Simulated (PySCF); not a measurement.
# Steps of a relaxation of Y(CN)3

Y(CN)3 (singlet). PySCF 2.14.0, RKS PBE0, Y def2-SVP with ECP28, C def2-SVP, N def2-SVP; non-relativistic Hamiltonian with scalar-relativistic core potentials where named; density fitting; no spin-orbit coupling. Origin of the start: template. Columns: position (Å) and force (eV/Å). Energies are counted from the last step; some of the 6 steps are shown. Forces carry noise of the integration grid, about 0.01 to 0.03 eV/Å.

Run from Python with OMP_NUM_THREADS=2. Where DIIS fails, smearing, a level shift and second-order steps follow.
It took 24 s on 2 threads of Arm Neoverse V1, with other jobs on the host, from the converged density of the start.

```xyz
7
step 0  E = 0.099 eV
Y     0.0000    0.0000    0.0000     0.01    0.00    0.00
C     2.3940    0.0000    0.0000    -0.38    0.00    0.00
N     3.5640    0.0000    0.0000    -0.45    0.00    0.00
C    -1.1970    2.0733    0.0000     0.19   -0.33    0.00
N    -1.7820    3.0865    0.0000     0.22   -0.39    0.00
C    -1.1970   -2.0733    0.0000     0.19    0.33    0.00
N    -1.7820   -3.0865    0.0000     0.22    0.39    0.00
```

```xyz
7
step 2  E = 0.008 eV
Y     0.0000    0.0000    0.0000     0.01    0.00    0.00
C     2.3064    0.0000    0.0000     0.81    0.00    0.00
N     3.4784    0.0000    0.0000    -0.65    0.00    0.00
C    -1.1532    1.9974    0.0000    -0.41    0.70    0.00
N    -1.7392    3.0124    0.0000     0.33   -0.57    0.00
C    -1.1532   -1.9974    0.0000    -0.41   -0.70    0.00
N    -1.7392   -3.0124    0.0000     0.33    0.57    0.00
```

```xyz
7
step 3  E = 0.000 eV
Y     0.0000    0.0000    0.0000     0.01    0.00    0.00
C     2.3181    0.0000    0.0000    -0.12    0.00    0.00
N     3.4835    0.0000    0.0000     0.13    0.00    0.00
C    -1.1590    2.0075    0.0000     0.06   -0.11    0.00
N    -1.7417    3.0168    0.0000    -0.07    0.11    0.00
C    -1.1591   -2.0075    0.0000     0.06    0.11    0.00
N    -1.7417   -3.0168    0.0000    -0.07   -0.11    0.00
```

Problem. Where does the relaxation end?

Solution. It converges at step 5 in D3h:
```xyz
7
step 5  E = 0
Y     0.0000    0.0000    0.0000
C     2.3188    0.0000    0.0000
N     3.4852    0.0000    0.0000
C    -1.1594    2.0081    0.0000
N    -1.7426    3.0183    0.0000
C    -1.1594   -2.0081    0.0000
N    -1.7426   -3.0183    0.0000
```

Problem. How did the contacts change?

Solution. 
| contact | start (Å) | end (Å) |
| --- | --- | --- |
| Y1–C2 (CN) | 2.394 | 2.319 |
| Y1–C4 (CN) | 2.394 | 2.319 |
| Y1–C6 (CN) | 2.394 | 2.319 |
